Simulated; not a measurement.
Reactions of C$_{2}$H$_{2}$Cl$_{2}$F$_{2}$, SMILES `FC(F)C(Cl)Cl`.

Calculated with an electronic-structure code (gas phase, PBE0-D4/def2-TZVP geometries, no zero-point term in ΔE). CCSD(T)/CBS adds triple-zeta CCSD(T) − MP2 to the extrapolated MP2 energy (def2 sets, frozen cores). This one scheme is used for every species. Functionals use def2-TZVPP. B3LYP here is the variant with VWN-RPA as its local correlation; programs differ in this. One conformer a species, not always the lowest. Close contacts that the SMILES don't draw, and that count in the energies: Cl···Al 2.53 Å in `[AlH2][CH2]C(Cl)Cl`.

```
                                                     reaction  CCSD(T)/CBS(def2) (kJ/mol)
`FC(F)C(Cl)Cl` + `[CH3][AlH2]` → `[AlH2][CH2]C(Cl)Cl` + `FCF`                         -17
        `FC(F)C(Cl)Cl` + `N[SiH3]` → `N[SiH2]C(Cl)Cl` + `FCF`                         -34
        `FC(F)C(Cl)Cl` + `N[SiH3]` → `FC(F)N[SiH3]` + `ClCCl`                          -6
      `FC(F)C(Cl)Cl` + `C[SiH2]O` → `C[SiH2]OC(F)F` + `ClCCl`                           ?
```

(1) Fill in the missing values. (An estimate is asked.)

Largest T1 diagnostic: 0.012, for `FC(F)N[SiH3]`.

Answers

(1) The calculation gave: `FC(F)C(Cl)Cl` + `C[SiH2]O` → `C[SiH2]OC(F)F` + `ClCCl`: -5.8 kJ/mol.

Wall times of runs on species here (5 to 12 atoms): PBE0-D4/def2-TZVPP single point (10 runs), 0.45 to 4 s each; CCSD(T)/def2-TZVPP single point (10 runs), 2.5 s to 7 min each. They ran on 2 to 4 threads of various Arm Neoverse processors (where recorded). Some hosts were shared, so the times are rough. The program was a development build.
